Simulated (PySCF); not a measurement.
## A ladder of Hamiltonians for Lr⁹⁷⁺ (lawrencium, charge +97)

Occupied: 1s1/2, 2s1/2, 2p1/2. Hartree-Fock calculated with PySCF 2.14 in an even-tempered Gaussian basis (15 s from 35 bohr⁻², ratio 2.7; 14 p from 42 bohr⁻², ratio 2.7), Gaussian nucleus throughout. NR is non-relativistic, sf-X2C the spin-free one-electron X2C Hamiltonian, X2C adds the bare one-electron spin-orbit term, X2C-SNSO screens it by Boettger's factors, DC is four-component Dirac-Coulomb, and the Gaunt and Breit terms are added at first order (total energies over the DC spinors, levels after relaxing the spinors in that mean field). QED terms are absent. Levels marked empty are virtual spinors of this ion.

```tsv
level (eV)	X2C	X2C-SNSO
1s1/2	-167329.3	-167338.7
2s1/2	-42153.5	-42156.2
2p1/2	-41812.4	-41654.6
2p3/2 (empty)	-33901.4	-33933.1
3s1/2 (empty)	-17359.1	-17359.6
```

Task: Where do the four-component calculations put these levels?

Result: 1s1/2: DC -167581.2, DC+Gaunt -166926.0, DC+Breit -166946.2; 2s1/2: DC -42199.0, DC+Gaunt -42121.5, DC+Breit -42128.7; 2p1/2: DC -41718.7, DC+Gaunt -41562.4, DC+Breit -41575.8; 2p3/2 (empty): DC -33943.5, DC+Gaunt -33884.0, DC+Breit -33897.8; 3s1/2 (empty): DC -17370.8, DC+Gaunt -17349.6, DC+Breit -17352.7 (eV).

| Hamiltonian | E (hartree) | E − E(DC) (hartree) | CPU seconds |
| --- | --- | --- | --- |
| X2C | -18940.8156 | 7.4539 | 0.13 |
| X2C-SNSO | -18929.0896 | 19.1798 | 0.13 |
| DC | -18948.2694 | 0.0000 | 6.7 |
| DC+Gaunt | -18914.8622 | 33.4072 | 12 |
| DC+Breit | -18916.4175 | 31.8519 | 36 |

Weight of the small component: 1s1/2 0.167, 2s1/2 0.0420, 2p1/2 0.0421, 2p3/2 0.0342, 3s1/2 0.0172.

Koopmans' value for the highest occupied level at DC+Breit: 41575.8 eV, against an ionisation energy of 41600 ± 400 eV (theoretical estimate listed by NIST; NIST Atomic Spectra Database, ionization energies); the former lacks relaxation, correlation, QED and recoil.

The whole ladder took 57 s of wall time on 1 thread of Intel(R) Xeon(R) 6975P-C (shared host), launched as `OMP_NUM_THREADS=1 python relrun2.py TASK.json OUT` (a driver that calls PySCF for each Hamiltonian).
